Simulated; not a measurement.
Total energies of BeMeEt (C3H8Be) from the program at PBE-D4/def2-TZVP, gas phase (1 Eh = 27.2114 eV = 2625.5 kJ/mol). The reference geometry is relaxed at PBE-D4/def2-SVP.

```xyz
12

Be    0.134    0.165    0.771
C     1.069    1.051    1.853
H     0.966    2.149    1.700
H     2.154    0.822    1.759
H     0.798    0.857    2.915
C    -0.804   -0.724   -0.318
C    -0.495   -0.545   -1.820
H    -1.879   -0.486   -0.130
H    -0.721   -1.805   -0.049
H    -1.152   -1.163   -2.469
H    -0.622    0.508   -2.147
H     0.551   -0.828   -2.065
```

```json
{"state": "charge 0 singlet", "geometry": "reference", "energy (Eh)": "-133.71473"}
{"state": "charge 1 doublet", "geometry": "reference", "energy (Eh)": "-133.36818"}
{"state": "charge 1 doublet", "geometry": "relaxed at PBE-D4/def2-SVP", "energy (Eh)": "-133.38534"}
{"state": "free Be atom (singlet)", "geometry": "–", "energy (Eh)": "-14.62825"}
{"state": "free C atom (triplet)", "geometry": "–", "energy (Eh)": "-37.79597"}
{"state": "free H atom (doublet)", "geometry": "–", "energy (Eh)": "-0.49962"}
```

(1) Work out the vertical ionisation energy to the doublet.

(2) How much does the charge 1 doublet relax, and what is the adiabatic ionisation energy?

(3) What is the binding energy per atom against free atoms?

(1) E(charge 1 doublet) − E(charge 0 singlet) = -133.36818 − (-133.71473) = 0.34655 Eh = 9.43 eV. For comparison, −ε of the highest occupied level is 6.24 eV at this level, 3.19 eV less.

(2) Relaxation: -133.36818 − (-133.38534) = 0.01716 Eh = 0.47 eV. Adiabatic ionisation energy: 0.32939 Eh = 8.96 eV, without zero-point energy. 

(3) Atoms: 1 × (-14.62825) + 3 × (-37.79597) + 8 × (-0.49962) = -132.01312 Eh. Binding: -132.01312 − (-133.71473) = 1.70161 Eh = 46.30 eV, or 3.86 eV for each of 12 atoms (no zero-point energy, no counterpoise term).

Time and hardware: 3 timed runs behind this (PBE-D4/def2-TZVP single point; inputs of 12 atoms) took 1.1 to 1.8 s of wall time each, on 4 threads of Arm Neoverse V2. Launch command: `dft run in.yaml --threads 4 --pin off --events-out ev --progress --plain --max-ram 3916MiB`. The hosts were shared, and the program was a development build.
